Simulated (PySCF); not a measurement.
Electron correlation in Ra⁶²⁺ (radium, charge +62)

[Ar] 3d8, high-spin 3F determinant. Computed with PySCF 2.14 in an even-tempered Gaussian basis (17 s from 18 bohr⁻², ratio 2.5; 13 p from 23 bohr⁻², ratio 2.5; 7 d from 23 bohr⁻², ratio 2.5; 4 f from 91 bohr⁻², ratio 2.7; 3 g from 140 bohr⁻², ratio 2.7), with scalar relativity by spin-free X2C-1e. Frozen: [Ne]; 16 electrons correlated; the 27 highest virtual orbitals of each spin left out.

| level | correlation energy (mhartree) |
| --- | --- |
| CCSD | -660.09 |
| (T) | -0.29 |
| CCSD(T) | -660.38 |

Diagnostics: T1 = 8.5e-05, D1 = 0.0002, largest double amplitude 0.004.

Question: Is a single reference adequate?

Answer: Yes, within this model without spin-orbit coupling: T1 lies below 0.03 and no double amplitude reaches 0.07.

At this charge the one-electron X2C treatment keeps the bare 1/r₁₂, with no two-electron picture change or Breit term. The effect here is smaller than on the frozen 1s shell; and a scalar Hamiltonian misses the large spin-orbit splitting of the p shells, which matters for ns² → np² pairs.

Spin-orbit coupling is strong in this species, so the high-spin LS determinant is a model state.

Timing: the PySCF run behind this needed 4.1 min on one thread of Arm Neoverse V2. The host was shared, so the time is rough. Work shared with other runs, such as the integrals, isn't counted.
